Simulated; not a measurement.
Exchange energies: the exact (Fock) value of the Kohn-Sham orbitals and density-functional approximations, in hartree. Species: Fr+ [Rn]; Mn+ [Ar] 3d5 4s1. All-electron calculation, non-relativistic Kohn-Sham, PBE, spin-polarised, spherical densities, point nucleus. Program: a radial shooting solver on a logarithmic mesh with Libxc functionals. Every spin shell is full or empty, so the densities are truly spherical. Functionals are evaluated on that one density, not self-consistently.

functional	Fr+	Mn+
exact	-394.255	-50.7862
LDA	-379.64	-47.517
PBEsol	-387.23	-49.372
RPBE	-393.18	-50.830
PW91	-394.25	-50.859
OPTX	-401.90	-51.102
WC	-391.72	-50.252
SOGGA	-387.20	-49.358
B86b	-394.05	-50.917
APBE	-394.98	-51.135
TPSS	-392.33	-50.907
SCAN	-394.30	-50.991
r2SCAN	-393.35	-50.852
Tao-Mo	-390.82	-50.650
TASK	-387.21	-49.440

Run times: of two timed runs behind this, the shorter needed 0.15 s of wall time and the longer 0.29 s, on one thread (processor not recorded).
